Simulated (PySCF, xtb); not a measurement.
B(Cl)(Me)(SiH3) (CH₆BClSi), SMILES CB([SiH3])Cl.

GFN2-xTB in xtb at its own geometry gives an orbital gap of 2.91 eV and a dipole moment of 1.46 D.

Coordinates come from a B3LYP-D3(BJ)/def2-SVP optimisation. This is a generated structure with no PubChem entry under its InChIKey; it may be hypothetical.

Q: What does CAM-B3LYP/def2-TZVP in PySCF give? (An estimate is asked for; the answer gives what the named calculation found.)

A: gap 8.58 eV (levels -9.21 and -0.64 eV), dipole 1.39 D.
